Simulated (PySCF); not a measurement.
**Magnetic susceptibility: SMILES C#CCC#CCNC(C)=O, C8H9NO**

Geometry:
```json
{"atom": "C1", "x (Å)": "-3.247", "y (Å)": "2.468", "z (Å)": "0.685"}
{"atom": "C2", "x (Å)": "-3.181", "y (Å)": "1.294", "z (Å)": "0.907"}
{"atom": "C3", "x (Å)": "-3.078", "y (Å)": "-0.131", "z (Å)": "1.170"}
{"atom": "C4", "x (Å)": "-1.867", "y (Å)": "-0.674", "z (Å)": "0.577"}
{"atom": "C5", "x (Å)": "-0.872", "y (Å)": "-1.130", "z (Å)": "0.089"}
{"atom": "C6", "x (Å)": "0.346", "y (Å)": "-1.635", "z (Å)": "-0.518"}
{"atom": "N7", "x (Å)": "1.262", "y (Å)": "-0.560", "z (Å)": "-0.844"}
{"atom": "C8", "x (Å)": "2.503", "y (Å)": "-0.477", "z (Å)": "-0.310"}
{"atom": "C9", "x (Å)": "3.265", "y (Å)": "0.757", "z (Å)": "-0.748"}
{"atom": "O10", "x (Å)": "2.961", "y (Å)": "-1.327", "z (Å)": "0.422"}
{"atom": "H11", "x (Å)": "-3.319", "y (Å)": "3.498", "z (Å)": "0.500"}
{"atom": "H12", "x (Å)": "-3.064", "y (Å)": "-0.299", "z (Å)": "2.252"}
{"atom": "H13", "x (Å)": "-3.951", "y (Å)": "-0.642", "z (Å)": "0.748"}
{"atom": "H14", "x (Å)": "0.874", "y (Å)": "-2.292", "z (Å)": "0.181"}
{"atom": "H15", "x (Å)": "0.096", "y (Å)": "-2.203", "z (Å)": "-1.425"}
{"atom": "H16", "x (Å)": "0.903", "y (Å)": "0.197", "z (Å)": "-1.404"}
{"atom": "H17", "x (Å)": "3.454", "y (Å)": "0.711", "z (Å)": "-1.819"}
{"atom": "H18", "x (Å)": "4.213", "y (Å)": "0.797", "z (Å)": "-0.221"}
{"atom": "H19", "x (Å)": "2.691", "y (Å)": "1.655", "z (Å)": "-0.531"}
```

Method used: PySCF 2.14.0, GIAO KT3/pcSseg-1 magnetisability, rotational g tensor and spin-rotation constants, non-relativistic, gas phase. Geometry: GFN2-xTB.

Question: How diamagnetic is it, and how anisotropic?

Answer: Isotropic -1430 × 10⁻³⁰ J/T², or -86.1 × 10⁻⁶ cm³/mol; principal values -1564, -1449, -1277 × 10⁻³⁰ J/T², anisotropy 250 × 10⁻³⁰ J/T² (root of half the summed squared differences of the principal values). The susceptibility is in cgs units.

Question: Split it along the inertial axes a, b, c into diamagnetic and paramagnetic parts about the centre of mass, with the quadrupole moment.

Answer: 
| axis | χ (10⁻⁶ cm³/mol) | diamagnetic (10⁻⁶ cm³/mol) | paramagnetic (10⁻⁶ cm³/mol) | summed x² of all electrons (Å²) | quadrupole Θ (D Å) |
| --- | --- | --- | --- | --- | --- |
| a | -90.1 | -605.5 | 515.4 | 520.2 | -6.83 |
| b | -87.3 | -2348.2 | 2260.8 | 109.4 | +8.75 |
| c | -80.9 | -2671.0 | 2590.0 | 33.3 | -1.92 |

Anisotropies 2χaa − χbb − χcc = -11.9 and 2χbb − χaa − χcc = -3.6 × 10⁻⁶ cm³/mol. Θ is traceless in Buckingham's convention.

Question: And the rotational g tensor?

Answer: 
```csv
axis,rotational constant (GHz),g,nuclear part,electronic part
a,2.5175,-0.0096,0.6000,-0.6096
b,0.5201,-0.0049,0.5475,-0.5524
c,0.4579,-0.0043,0.5528,-0.5571
```
Asymmetric top; isotopes 12C, 1H, 14N, 16O; no vibrational averaging.

The PySCF run behind this (19 atoms in its input) took 72 s on one thread of Intel Xeon 6975P-C, with a peak memory of 0.8 GiB. The host was shared with other jobs.
